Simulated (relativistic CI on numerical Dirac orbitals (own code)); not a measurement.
Radial Dirac CI calculation of Rn3+: levels, rates and radial parameters.

Command:

```sh
python run_levels.py task.json out
```

Input:

```
atom Rn  Z=86  charge=3  electrons=83
nucleus A=222  rms_radius_fm=5.6915
hamiltonian dirac-coulomb  breit=on  qed=on  c_scale=1
orbitals kli  potential=per-configuration
slater_scale 0.85
correlation p86
mixing on
configurations
  [Xe] 4f14 5d10 6s2 6p3
  [Xe] 4f14 5d10 6s 6p4
  [Xe] 4f14 5d10 6s2 6p2 6d
  [Xe] 4f14 5d10 6s2 6p 6d2
  [Xe] 4f14 5d10 6p5
  [Xe] 4f14 5d10 6s2 6p2 6f
  [Xe] 4f14 5d10 6s2 6p2 7s
  [Xe] 4f14 5d10 5f2 6s2 6p
  [Xe] 4f14 5d10 6s 6p3 6d
  [Xe] 4f14 5d10 6s2 6p2 7p
  [Xe] 4f14 5d10 5f 6s2 6p2
  [Xe] 4f14 5d10 6s2 6p2 8s
  [Xe] 4f14 5d10 6s2 6p2 7d
  [Xe] 4f14 5d10 6s2 6p 6f2
  [Xe] 4f14 5d10 6s 6p3 6f
  [Xe] 4f14 5d10 6s2 6p2 8p
  [Xe] 4f14 5d10 5f 6s2 6p 6d
  [Xe] 4f14 5d10 5g2 6s2 6p
  [Xe] 4f14 5d10 6s2 6p2 9s
  [Xe] 4f14 5d10 6s2 6p2 8d
  [Xe] 4f14 5d10 5g 6s2 6p2
  [Xe] 4f14 5d10 6s2 6p2 7f
  [Xe] 4f14 5d10 6p3 6d2
  [Xe] 4f14 5d10 6s2 6p2 9p
  [Xe] 4f14 5d10 5f2 6p3
  [Xe] 4f14 5d10 6s 6p3 7s
  [Xe] 4f14 5d10 6s2 6p 6d 6f
  [Xe] 4f14 5d10 6s 6p2 7s2
  [Xe] 4f14 5d10 6s2 6p 6d 7s
  [Xe] 4f14 5d10 6s 6p3 7p
  [Xe] 4f14 5d10 6s2 6p 7s2
  [Xe] 4f14 5d10 5f 5g 6s2 6p
  [Xe] 4f14 5d10 5f 6s 6p3
  [Xe] 4f14 5d10 5g 6s2 6p 6d
  [Xe] 4f14 5d10 5f 6s2 6p 6f
  [Xe] 4f14 5d10 5f 6p4
  [Xe] 4f14 5d10 5f 6s 6p2 6d
  [Xe] 4f14 5d10 6s 6p2 6d2
  [Xe] 4f14 5d10 5f 6s 6p2 7s
  [Xe] 4f14 5d10 6p3 6f2
end
```

Hardware: one thread of Neoverse-V2, on a shared host. Rates were computed among at most 278 levels.

How large is the problem, and how long does it take?

3051 determinants at the lowest M give 3051 levels; 389 SCF iterations in all; about 5.9 s of CPU and 0.21 GiB at the peak.
